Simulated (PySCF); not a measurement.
# Core binding energy against partial charge

Compound: C6H12O.
Cartesian coordinates in Å at the PBE0-D3(BJ)/def2-SVP level; atoms count from 1:
```
atom  x, y, z in Å
C1     3.0982    0.8855   -0.0865
O2     1.7138    0.7103   -0.1902
C3     1.0600    0.4496    0.9638
C4    -0.2275    0.0923    1.0048
C5    -1.1153   -0.0905   -0.1911
C6    -1.6392   -1.5244   -0.2675
C7    -2.2674    0.9142   -0.1714
H8     3.4748    1.1237   -1.0899
H9     3.3567    1.7191    0.5923
H10    3.6041   -0.0296    0.2714
H11    1.6515    0.5678    1.8813
H12   -0.6649   -0.0684    1.9960
H13   -0.5041    0.1032   -1.0878
H14   -2.2816   -1.6656   -1.1515
H15   -0.8126   -2.2482   -0.3251
H16   -2.2404   -1.7717    0.6236
H17   -2.8952    0.7750    0.7247
H18   -2.9157    0.7925   -1.0541
H19   -1.8933    1.9488   -0.1606
```

Binding energies: delta-SCF UKS SCAN, pcX-2 on the ionised atom, pcseg-1 elsewhere, spin-free X2C in PySCF. Charges: PBE0/pcSseg-1 ground-state density, for the ionised atom.

```csv
atom,environment,C 1s (eV),Mulliken (e),IAO (e),Hirshfeld (e),ESP (e)
C4,alkene CH carbon,289.53,-0.211,-0.213,-0.079,-0.731
C6,methyl carbon,290.14,-0.224,-0.404,-0.117,-0.591
C5,allylic carbon,290.32,-0.316,-0.097,-0.022,+0.801
C3,vinylic carbon bearing oxygen,291.43,+0.166,+0.034,+0.012,+0.151
C1,methoxy carbon,292.45,-0.043,-0.197,-0.032,-0.233
```

**Question.** How well does each charge scheme correlate with the binding energies over these sites?

**Answer.** Mulliken: r = 0.66, slope 4.0 eV per e; Hirshfeld: r = 0.59, slope 13.5 eV per e; IAO: r = 0.35, slope 2.5 eV per e; ESP: r = 0.22, slope 0.4 eV per e. Mulliken charges have the highest r, on only 5 points.

**Question.** The point-charge model writes a binding energy as kq + V + constant, with V the potential of the other atoms' charges at the site. What does it give with the IAO charges?

**Answer.** V = Σ 14.40 eV Å × q/r over all other atoms: +0.92 eV at C4, +4.14 eV at C6, -2.02 eV at C5, -2.52 eV at C3, +2.57 eV at C1. Fitting binding energy − V to q gives k = 19.0 eV per e and leaves an rms residual of 0.50 eV, against 0.97 eV for the fit on q alone. The model has no term for differences in relaxation between sites.

One conformer (not necessarily the lowest) at the PBE0-D3(BJ)/def2-SVP geometry, without solvent, vibrations or thermal averaging.

Of two timed runs behind this (inputs of 19 atoms), the shorter took 22 s of wall time and the longer 74 s, on one thread (processor not recorded). Of these: PBE0/pcSseg-1 NMR shielding, 22 s.
